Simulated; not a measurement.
barium atom (Ba), singlet (core potentials on Ba).

Here is a job for the program.
Input:
```yaml
crystal:
  periodic: [false, false, false]
  atoms:
    - {symbol: Ba, position_ang: [0.00000000, 0.00000000, 0.00000000]}
basis:
  gaussian:
    orbitals: def2-SVP
magnetization: {spin_polarized: false}
correlation: {method: sc_nevpt2, electrons: all, active_space: {window: {electrons: 2, orbitals: 2}}}
```

Task: Predict the number of basis functions from SC-NEVPT2/def2-SVP, CASSCF(2,2) run with an electronic-structure code.

Result: 30

Task: Predict the total energy from SC-NEVPT2/def2-SVP, CASSCF(2,2).

Result: -25.1735 Eh
